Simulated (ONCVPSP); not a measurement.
# Building the ONCV potential for In (PBEsol, scalar-relativistic).

ONCVPSP 4.0.1 was run on this input:

```
# ATOM AND REFERENCE CONFIGURATION
# atsym  z   nc   nv     iexc    psfile
  In 49.00    9    2  -116133      upf
#
#   n    l    f
    1    0    2.00
    2    0    2.00
    2    1    6.00
    3    0    2.00
    3    1    6.00
    3    2   10.00
    4    0    2.00
    4    1    6.00
    4    2   10.00
    5    0    2.00
    5    1    1.00
#
# PSEUDOPOTENTIAL AND OPTIMIZATION
# lmax
    1
#
#   l,   rc,      ep,       ncon, nbas, qcut
    0    2.20    0.00    4    8    2.70
    1    3.10    0.00    3    5    2.80
#
# LOCAL POTENTIAL
# lloc, lpopt,  rc(5),   dvloc0
    4    3    1.85    2.00
#
# VANDERBILT-KLEINMAN-BYLANDER PROJECTORs
# l, nproj, debl
    0    2    2.60
    1    2    1.00
#
# MODEL CORE CHARGE
# icmod, fcfact, rcfact
    1    0.55    0.00
#
# LOG DERIVATIVE ANALYSIS
# epsh1, epsh2, depsh
   -2.00    5.00    0.02
#
# OUTPUT GRID
# rlmax, drl
    6.00    0.01
#
# TEST CONFIGURATIONS
# ncnf
    4
# nvcnf
#   n    l    f
    2
    5    0    2.00
    5    1    0.00
#
    2
    5    0    1.00
    5    1    0.00
#
    2
    5    0    2.00
    5    1    0.50
#
    2
    5    0    0.00
    5    1    3.00
#
```

Command:

```bash
oncvpsp.x < In.dat > In.out
```

Output (shortened: citation, most of the input echo, consistency checks and plot data are left out):

```
ONCVPSP  (Optimized Norm-Conservinng Vanderbilt PSeudopotential)
scalar-relativistic version 4.0.1

test_data: must have ncon+3 <= nbas <= ncon+5, l=   1
 for nproj=2
ERROR: test_data found   1 ERROR; stopping
```

The run stopped because the input breaks a rule of the program on the basis size: nbas must lie between ncon + 3 and ncon + 5.

The run took about 0.01 s on one core of a shared server CPU.
